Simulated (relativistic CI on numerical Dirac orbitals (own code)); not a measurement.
**One change at a time: Ts⁴²⁺**

Base calculation: Dirac-Coulomb-Breit CI, orbitals from a KLI potential per configuration, model QED (radiative potential, 1s self-energy scaled to tabulated hydrogen-like ionisation energies up to Z = 110 and extrapolated), unscaled Slater integrals.

Configurations in the expansion (outside the closed core [Kr] 4d10): 4f14.5s2.5p6.5d7, 4f14.5s2.5p6.5d6.5f, 4f14.5s2.5p5.5d8, 4f14.5s2.5p6.5d6.5g, 4f14.5s2.5p6.5d6.6s, 4f14.5s2.5p5.5d7.5f, 4f14.5s.5p6.5d8, 4f14.5s2.5p6.5d5.5f.6s, 4f14.5s2.5p6.5d6.6p, 4f14.5s2.5p5.5d7.5g, 4f14.5s.5p6.5d7.5f, 4f14.5s2.5p6.5d5.6s.6p, 4f14.5s2.5p5.5d7.6s, 4f13.5s2.5p6.5d8, 4f14.5s2.5p6.5d5.6s2, 4f14.5s2.5p6.5d4.5f.6s2, 4f14.5s2.5p6.5d4.5g.6s2, 4f14.5s2.5p5.5d5.5f.6s2, 4f14.5p6.5d9, 4f14.5p5.5d10, 4f14.5p5.5d9.5f. Double excitations out of closed p, d and f shells are left out; levels of such configurations are missing from the list, as are those of other unlisted configurations, and high levels can miss mixing partners. These lack a partner that the ground configuration has and come out too high: 4f14.5s2.5p5.5d7.5g, 4f14.5s2.5p5.5d7.6s, 4f13.5s2.5p6.5d8.

Variants: (1) configuration mixing switched off; (2) one mean potential for all configurations. Shifts of the energy above 4f14.5s2.5p6.5d7 4F_9/2, in cm⁻¹, for the lowest level and the first level of each name with at least 55 % of one term (blank where a level changes its place among those of its configuration and J or its character, or is not in the variant):

```csv
Level,Base,Δ(1),Δ(2)
4f14.5s2.5p6.5d7 4F_9/2,0,0,0
4f14.5s2.5p6.5d7 4F_7/2,396571,-2704,-57
4f14.5s2.5p6.5d7 4P_5/2,430678,-1244,-54
4f14.5s2.5p6.5d7 2H_11/2,441176,+644,-54
4f14.5s2.5p6.5d7 2F_7/2,462324,-235,-48
4f14.5s2.5p6.5d7 2D_3/2,531006,-4517,-33
4f14.5s2.5p6.5d7 4F_5/2,815322,-5635,-109
4f14.5s2.5p5.5d8 4G°_11/2,1904237,+1867,-2636
```

At this charge energies of transitions that change n are usually good to better than 1 %, and those within a shell (Δn = 0) to a few per cent.

Ionisation energy from the two ground configurations alone: base 1620.82 eV.

LS names give the leading component of a level, which can be under half, so a name can repeat, a term be missing and a line seem to break the LS rules.

Timing: 3 timed runs behind this took 7.1 to 8.1 s of wall time each, on one thread of AMD EPYC 9R45 (Zen 5). The hosts were shared, so the times are rough.
